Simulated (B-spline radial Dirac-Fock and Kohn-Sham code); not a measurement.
**The free actinium atom: differential elastic cross section for electrons at 52.9 eV**

These are calculated numbers from a radial atomic solver; the model is relativistic (Dirac) partial waves in the static field of the Dirac-Fock atom with Furness-McCarthy exchange, without polarisation or absorption potentials. Below a few hundred eV the neglected polarisation potential matters, most of all at small angles.

Input of the calculation (task.json; shells as n, l, electrons):

```json
{"items": [{
  "Z": 89,
  "q": 0,
  "cfg": [[1, 0, 2], [2, 0, 2], [2, 1, 6], [3, 0, 2], [3, 1, 6], [3, 2, 10], [4, 0, 2], [4, 1, 6], [4, 2, 10], [4, 3, 14], [5, 0, 2], [5, 1, 6], [5, 2, 10], [6, 0, 2], [6, 1, 6], [6, 2, 1], [7, 0, 2]],
  "A": 227,
  "rrms": 5.6697,
  "do": "elastic",
  "energies": [[52.9, 0]],
  "theta": [0, 10, 20, 30, 40, 50, 60, 70, 80, 90, 100, 110, 120, 130, 140, 150, 160, 170, 180]
}]}
```

Command: `python xray2_run.py task.json out`

| θ (°) | dσ/dΩ (Å²/sr) | Sherman function |
| --- | --- | --- |
| 0 | 67.2 | 0.000 |
| 10 | 39.1 | 0.008 |
| 20 | 8.78 | 0.028 |
| 30 | 0.871 | 0.022 |
| 40 | 0.216 | -0.414 |
| 50 | 0.226 | -0.273 |
| 60 | 0.134 | 0.193 |
| 70 | 0.165 | 0.561 |
| 80 | 0.185 | 0.493 |
| 90 | 0.0718 | 0.353 |
| 100 | 0.108 | -0.531 |
| 110 | 0.524 | -0.194 |
| 120 | 0.950 | -0.091 |
| 130 | 0.804 | -0.046 |
| 140 | 0.214 | 0.004 |
| 150 | 0.128 | 0.041 |
| 160 | 1.23 | -0.007 |
| 170 | 2.91 | -0.005 |
| 180 | 3.72 | 0.000 |

The total elastic cross section is 16.8 Å², the first transport cross section 6.73 Å² and the second, weighted with (3/2) sin²θ, 4.85 Å². The mean deflection is ⟨1 − cos θ⟩ = 0.400, and 21 % of the collisions scatter beyond 90°.

On this grid of angles the cross section has minima near 40°, 60°, 90°, 150°, from interference among the few low partial waves with large phase shifts.

Phase shifts modulo π (rad) for κ = −1 to −5: 0.431, 0.932, 1.004, 0.126, 1.168.
